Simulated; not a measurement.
Input:

Input:
```yaml
crystal:
  periodic: [false, false, false]
  atoms:
    - {symbol: Zr, position_ang: [0.00000000, 0.00000000, 0.00000000]}
basis:
  gaussian:
    orbitals: def2-TZVPD
hamiltonian:
  xc: {name: CAM-B3LYP}
total_charge: 1
magnetization: {spin_polarized: true, initial_magnetization: 3}
scf: {lower_state_search: full}
```

Q: Predict the final energy.

A: -46.61719 Eh (CAM-B3LYP/def2-TZVPD). The basis has 40 functions.
